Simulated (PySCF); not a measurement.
C₆H₈NP.
Cartesian coordinates in Å at the PBE0-D3(BJ)/def2-TZVP level; atoms count from 1:
```xyz
16
C6H8NP angstrom
C     -2.179   -1.054   -0.165
C     -1.075   -0.043   -0.153
C     -1.378    1.309   -0.360
N     -0.521    2.305   -0.343
P      1.086    2.147   -0.082
C      1.320    0.444    0.138
C      2.700   -0.091    0.384
C      0.237   -0.427    0.082
H     -1.798   -2.056   -0.368
H     -2.692   -1.085    0.801
H     -2.928   -0.813   -0.922
H     -2.421    1.570   -0.555
H      3.428    0.715    0.499
H      2.730   -0.705    1.288
H      3.029   -0.719   -0.449
H      0.429   -1.490    0.229
```

Level: wB97X-D/pcSseg-2 in PySCF, non-relativistic, on one gas-phase PBE0-D3(BJ)/def2-TZVP geometry that isn't relaxed in the solvent. The solvent is an IEF-PCM continuum (Bondi radii, 1.10 Å for H, scaled by 1.2). The model holds no explicit solvent molecules, cavitation or dispersion.

Gas phase at wB97X-D/pcSseg-2: HOMO -8.64 eV, LUMO 0.05 eV, dipole 3.67 D.

Question: What does the continuum do to the energy, the frontier levels and the dipole at wB97X-D/pcSseg-2 in chloroform?

Answer: 
```tsv
solvent	ε	E(solvent) − E(gas) (kcal/mol)	polarisation term (kcal/mol)	distortion of the solute (kcal/mol)	HOMO (eV)	LUMO (eV)	dipole (D)
chloroform	4.711	-3.68	-4.44	0.76	-8.63	0.02	4.82
```

The first energy column is the sum of the next two and covers electrostatics alone.

Question: Which radius a makes the point-dipole formula ΔE = −[(ε − 1)/(2ε + 1)]·μ²/a³ give the value in chloroform, with the gas-phase dipole?

Answer: μ = 1.443 au and |ΔE| = 0.00587 Eh give a = 2.65 Å; the farthest nucleus lies 3.54 Å from the centroid of the nuclei, so such a sphere wouldn't even hold the nuclei. The formula assumes a rigid point dipole at the centre of a sphere.

Question: Give the dipole vector in the frame of the coordinates (D, pointing from negative to positive charge), gas and chloroform.

Answer: Gas (-0.28, -3.63, 0.40), solvent (-0.37, -4.78, 0.52). Its length changes by +31 % and its direction by less than 1°.

On 2 threads, Intel Xeon at 2.50 GHz (x86_64), shared host with 64 logical CPUs at a one-minute load of 53, this took 3.6 min wall, 7.3 min CPU and 2.8 GiB of memory at its peak. This is the whole shielding run at wB97X-D/pcSseg-2 in chloroform, SCF included.

Note: wB97X-D ran without an empirical dispersion term, which enters the total energy and its gradient alone.
